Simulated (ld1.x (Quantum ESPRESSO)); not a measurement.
## Configuration tests for Am (TM)

- Element: Am (Z = 95)
- Generator: ld1.x (Quantum ESPRESSO) 7.5
- Type: norm-conserving Troullier–Martins (Kleinman–Bylander form)
- Functional: PBE
- Relativity: fully relativistic
- Frozen core: [Xe] 4f14 5d10 5f7
- Valence charge: 10
- Reference configuration: 6s2 6p6 6d0 7s2 7p0
- Partial waves: 6s (bound): rc 2.50 bohr; 6p (bound): rc 2.80 bohr; 6d (bound, empty): rc 3.05 bohr
- Local potential: the d channel
- Core correction: none

Open shells are filled in proportion to 2j + 1 (rel_dist='average').

Occupied shells without a wave of their own: 7s. They enter only through the test configuration that unscreens the potential.

Energies are relative to the spin-unpolarised reference configuration 6s2 6p6 6d0 7s2 7p0; without spin polarisation the order of configurations can differ from experiment. The d channel is local and has no spin–orbit splitting in the pseudo-atom.

| valence configuration | charge | ΔE all-electron (eV) | error AE − PS (meV) |
| --- | --- | --- | --- |
| 6s2 6p6 6d0 7s1 7p0 | +1 | 6.413 | -1518 |
| 6s2 6p6 6d0 7s0 7p0 | +2 | 18.300 | -4077 |
| 6s2 6p6 6d0 7s1 7p1 | 0 | 3.012 | -1178 |
| 6s2 6p6 6d0 7s0 7p1 | +1 | 10.324 | -3235 |
| 6s2 6p6 6d1 7s0 7p0 | +1 | 8.778 | -2850 |
| 6s2 6p6 6d0 7s0 7p2 | 0 | 6.241 | -2638 |

Q: What are ΔE and the potential's error for 6s2 6p6 6d0 7s1.5 7p0?

A: ΔE = 2.562 eV all-electron; the error (AE − PS) is -647 meV.

These tests converged, but a pseudo level misses the all-electron one widely, so the file describes the atom poorly there or has found another state: 6s2 6p6 6d0 7s1 7p0: 7s by 2.0 eV; 6s2 6p6 6d0 7s0 7p0: 6p by 2.5 eV; 6s2 6p6 6d0 7s1.5 7p0: 7s by 1.5 eV; 6s2 6p6 6d0 7s1 7p1: 7s by 1.6 eV; 6s2 6p6 6d0 7s0 7p1: 6p by 2.0 eV; 6s2 6p6 6d1 7s0 7p0: empty 7s by 2.3 eV.

The potential misses its own reference levels by up to 1.1 eV, so it is not fit for use.

Cost: the calculation behind this took 3 s of wall time on one thread (processor not recorded).
